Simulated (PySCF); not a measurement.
Finite-field polarisability of Rn (radon, neutral)

[Rn], closed-shell 1S. All numbers are calculated (PySCF 2.14, the spin-free X2C one-electron Hamiltonian (Gaussian nucleus), in aug-cc-pVTZ-DK3 (9s8p6d3f, 84 functions)). Frozen: [Xe] 4f14 5d10. Energy changes in a uniform field (μhartree):

```csv
axis,F (au),HF,MP2,CCSD,CCSD(T)
x,0.0025,-101.728,-105.167,-105.226,-105.783
x,0.005,-407.016,-420.785,-421.021,-423.255
```

**Question.** Derive α along x at CCSD(T) from the two fields.

**Answer.** With ΔE = −αF²/2 − γF⁴/24, α = −(16 ΔE(F) − ΔE(2F))/(6F²) = 33.85 bohr³.

**Question.** And the mean polarisability at each level?

**Answer.** HF 32.55, MP2 33.65, CCSD 33.67, CCSD(T) 33.85 bohr³. Reference: 35 ± 2 bohr³ (recommended; Schwerdtfeger and Nagle, table of static dipole polarizabilities (2023 update)).
